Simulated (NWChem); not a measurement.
System: CH7AlO; SMILES of its parts O.[CH3][AlH2]

```xyz
10

Al     0.6497     0.1217     0.0000
H      1.4108    -0.2623    -1.3799
H      1.4108    -0.2623     1.3799
C     -0.6133     1.6386     0.0000
H     -1.2681     1.6486    -0.8972
H     -0.0604     2.6035     0.0000
H     -1.2681     1.6486     0.8972
O     -0.5448    -1.5698     0.0000
H     -0.3165    -2.1152    -0.7790
H     -0.3165    -2.1152     0.7790
```
Atoms are numbered in this order, from 1.

Computed with NWChem. Pople sets run with spherical d functions. Coordinates come from a PBE-D3(BJ)/def2-SVP optimisation. Ions are spin-unrestricted doublets at the neutral geometry; other ion states weren't tried.

For level B3LYP/6-31+G*:

| Quantity | Result |
|---|---|
| −ε(HOMO) (eV) | 7.04 |

Problem. What are these values for level PBE/6-31+G*?

Solution. 
| Quantity | Value |
|---|---|
| −ε(HOMO) (eV) | 6.00 |
